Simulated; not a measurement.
Two isomers of CH8BGeN: A = `B[CH2][GeH2][NH2]`, B = `[BH2][GeH]([CH3])[NH2]`.

Isolated molecules relaxed with PBE0-D4/def2-TZVP; ΔE leaves out vibrations. CCSD(T)/CBS is the MP2 limit (def2-TZVPP, def2-QZVPP) plus CCSD(T) − MP2 in def2-TZVPP, frozen cores. Functionals use def2-TZVPP. B3LYP here is the variant with VWN-RPA as its local correlation; programs differ in this. For Ge outer-core shells are correlated without core-valence functions, which leaves a few kJ/mol of doubt a bond. Scalar relativity is left out up to krypton. One conformer a species, not always the lowest.

Which isomer does CCSD(T)/CBS put lower? Give the gap. (Best estimate.)

The calculation gave: A, by 9.2 kcal/mol.

Give E(B) − E(A) in kcal/mol with CCSD/def2-TZVPP, PBE0-D4, CCSD(T)/def2-TZVPP, B3LYP, MP2/def2-TZVPP, ωB97M-V, PBE-D4. (An estimate is asked.)

The program gave: CCSD/def2-TZVPP 8.8, PBE0-D4 10.0, CCSD(T)/def2-TZVPP 9.2, B3LYP 9.1, MP2/def2-TZVPP 10.3, ωB97M-V 10.5, PBE-D4 10.1. None reverses the order clearly.

Largest T1 diagnostic: 0.011.

In def2-TZVPP, CCSD(T) changes the Hartree–Fock value by +1.4 kcal/mol (the triples alone add +0.5 kcal/mol) and MP2 changes it by +2.5 kcal/mol.

Wall times of runs on species here (12 atoms): PBE-D4/def2-TZVPP single point (2 runs), 2.7 s each; B97M-V/def2-TZVPP single point, 7.5 s; MP2/def2-QZVPP single point (2 runs), 26 to 30 s each; CCSD(T)/def2-TZVPP single point (2 runs), 3.3 to 3.4 min each. They ran on 4 threads of Arm Neoverse V1 (where recorded). Some hosts were shared with other jobs. The program was a development build.
